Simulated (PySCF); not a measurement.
Predicted microwave data (B3LYP/def2-SVPD in PySCF (dipole) on a GFN2-xTB geometry, gas phase) for one isomer of C3H8O2Si2:

- Rotational constants: A = 2063, B = 1242, C = 1005 MHz
- Dipole components: |μa| = 0.37 D, |μb| = 0.84 D, |μc| = 0.04 D
- Inertial defect: -149.01 u·Å²
- κ: -0.55

Task: Which candidate fits, each taken in the one conformer that was computed?
A. `[CH:1]#[C:2][Si@:3]([CH3:4])([OH:5])[O:6][SiH3:7]` with C2–Si3–O5–H -71°, C2–Si3–O6–Si7 -58°
B. `[CH3:1][O:2][C:3]1=[CH:4][SiH2:5][O:6][SiH2:7]1` with C1–O2–C3–C4 0°
C. `[O:1]=[CH:2]/[CH:3]=[CH:4]\[O:5][SiH2:6][SiH3:7]` with O1–C2–C3–C4 -7°, C3–C4–O5–Si6 -11°, C4–O5–Si6–Si7 91°
D. `[CH:1]#[C:2][CH2:3][Si@@H:4]([OH:5])[O:6][SiH3:7]` with C2–C3–Si4–O5 53°, C3–Si4–O5–H -45°, C3–Si4–O6–Si7 -136°

Result: A. It is C#C[Si@](C)(O)O[SiH3], an asymmetric top, point group C1. The candidates at the same level (rigid rotor, commonest isotopes):

| SMILES | A (MHz) | B (MHz) | C (MHz) | μa (D) | μb (D) | μc (D) | Δ (u·Å²) | point group | rotor |
| --- | --- | --- | --- | --- | --- | --- | --- | --- | --- |
| C#CC[Si@@H](O)O[SiH3] | 5215 | 800.7 | 736.2 | 0.53 | 0.13 | 0.23 | -41.61 | C1 | near-prolate asymmetric top |
| C#C[Si@](C)(O)O[SiH3] | 2063 | 1242 | 1005 | 0.37 | 0.84 | 0.04 | -149.01 | C1 | asymmetric top |
| O=C/C=C\O[SiH2][SiH3] | 2804 | 1351 | 1069 | 2.65 | 0.27 | 0.61 | -81.57 | C1 | asymmetric top |
| COC1=C[SiH2]O[SiH2]1 | 3257 | 1343 | 979.2 | 2.07 | 1.36 | 0.00 | -15.35 | Cs | asymmetric top |

`O=C/C=C\O[SiH2][SiH3]` has A 36 % too high; `COC1=C[SiH2]O[SiH2]1` has A 58 % too high; `C#CC[Si@@H](O)O[SiH3]` has A 153 % too high. No structure here is proved a minimum.

Timing: 4 timed runs behind this (TDDFT B3LYP/def2-SVPD; inputs of 15 atoms) took 71 to 87 s of wall time each, on one thread of Arm Neoverse N1. The hosts were shared with other jobs.
